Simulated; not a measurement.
Consider the hydrogenolysis of the Si–Ga bond: `C[SiH](N)[GaH2]` + H₂ → `C[SiH2]N` + `[GaH3]`.

Isolated molecules relaxed with PBE0-D4/def2-TZVP; ΔE leaves out vibrations. CCSD(T)/CBS is the MP2 limit (def2-TZVPP, def2-QZVPP) plus CCSD(T) − MP2 in def2-TZVPP, frozen cores. This one scheme is used for every species. DFT in def2-TZVPP. B3LYP here is the variant with VWN-RPA as its local correlation; programs differ in this. HSE06 is defined as in plane-wave codes. For Ga outer-core shells are correlated without core-valence functions, which leaves a few kJ/mol of doubt a bond. Scalar relativity is left out up to krypton. Each species was taken in one conformer, which may not be the lowest.

| level | ΔE (kcal/mol) | difference from CCSD(T)/CBS |
| --- | --- | --- |
| r2SCAN-D4 | -1.6 | 0.3 |
| B97M-V | -4.7 | -2.8 |
| B3LYP-D4 | -2.1 | -0.2 |
| ωB97M-V | -3.7 | -1.8 |
| PBE-QIDH | -3.1 | -1.2 |
| r2SCAN | -2.0 | -0.1 |
| r2SCANh | -2.5 | -0.6 |
| HSE06 | -2.5 | -0.6 |
| LC-ωPBE | -4.4 | -2.5 |
| HF/def2-QZVPP | -11.1 | -9.2 |
| CCSD(T)/CBS | -1.9 | 0 |

**Question.** What do rigid-rotor, harmonic-oscillator terms from PBE0-D4/def2-TZVP frequencies (298.15 K, 1 bar) make of the CCSD(T)/CBS value? (Estimate.)

**Answer.** Computed: ΔZPE = +1.9 kcal/mol, ΔH = -1.2 kcal/mol, ΔS = 17 J/(mol·K), ΔG = -2.5 kcal/mol.

Largest T1 diagnostic among the species: 0.013.

Leaving LDA and LC-ωPBE aside and taking each functional with its dispersion term where it has one, the values, not all of them listed here, spread over 6.0 kcal/mol, from B97M-V to revPBE-D4. The D4 term adds +2.7 kcal/mol with B3LYP and +1.5 kcal/mol with PBE0; it sums over pairs of atoms, weighted by their polarisabilities, and B3LYP, whose exchange is more repulsive, gets the larger term. At CCSD(T), def2-SVP lies −3.7 kcal/mol from the extrapolated value and def2-TZVPP −1.0 kcal/mol.

CCSD(T)/CBS has its own doubt, a few kJ/mol and more with outer-core shells, so smaller differences from it don't rank the levels.

Wall-clock times of runs on species here (2 to 12 atoms): CCSD(T)/def2-SVP single point (4 runs), 0.1 to 8.5 s each on 2 to 4 threads; PBE-D4/def2-TZVPP single point (4 runs), 0.1 to 3.1 s each on 2 to 4 threads; r2SCAN-D4/def2-TZVPP single point (4 runs), 0.2 to 6.5 s each on 2 to 4 threads; wB97M-V/def2-TZVPP single point (4 runs), 0.15 to 16 s each on 2 to 4 threads; CCSD(T)/def2-QZVPP single point (2 runs), 0.15 to 29 s each on 2 threads; PBE0-D4/def2-TZVP vibrational analysis (4 runs), 0.15 s to 2.8 min each on 2 to 4 threads. The processor was Arm Neoverse V1 (where recorded). Some hosts were shared, so the times are rough. The program was a development build.
